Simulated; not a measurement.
Starting geometry of a relaxation: [LaF3]+ (intended: bonds La1–F2, La1–F3, La1–F4), all coordinates scaled by 0.88.

```xyz
4

La    -0.0001     0.0000     0.0000
F     -1.4803    -0.9071     0.0436
F      0.0163     1.6040    -0.6657
F      1.4641    -0.6969     0.6220
```
Charge +1, spin multiplicity 2.

Does this structure survive relaxation with B3LYP (VWN5)/def2-TZVP with def2 ECPs, unrestricted, and what comes out?

After 8 energy evaluations the energy has fallen by 778.1 kJ/mol and the intended bonds are there. The end point (C2v): very flat minimum (lowest mode 9 cm⁻¹; its symmetry is not resolved).

Final geometry:
```xyz
4

La    -0.1269    -0.0758     0.0029
F     -1.9718    -1.2113     0.0594
F      0.2616     1.8988    -0.7332
F      1.8370    -0.6117     0.6708
```

Another start of this set ends 36.83 kJ/mol lower at this level (same bonds; that end against this one: F–La 2.06/2.28 against 2.14/2.17 Å; sorted bond angles differing by up to 48°, perhaps another electronic state; Cs). At the end point <S²> = 0.76. Spin–orbit coupling is left out, which matters for heavy atoms. The multiplicity was held at 2; other spin states were not compared, and one may lie lower. Bonds are judged by distance (1.2 times the sum of covalent radii, 1.32 for bridging hydrogen, 1.5 where pieces are held stiffly; atoms across a flat four-ring of two O, N, S or halogen bridges, and doubly bridged s-block atoms, are not joined).

The first relaxation and Hessian took about 6 core-minutes (a rough figure).
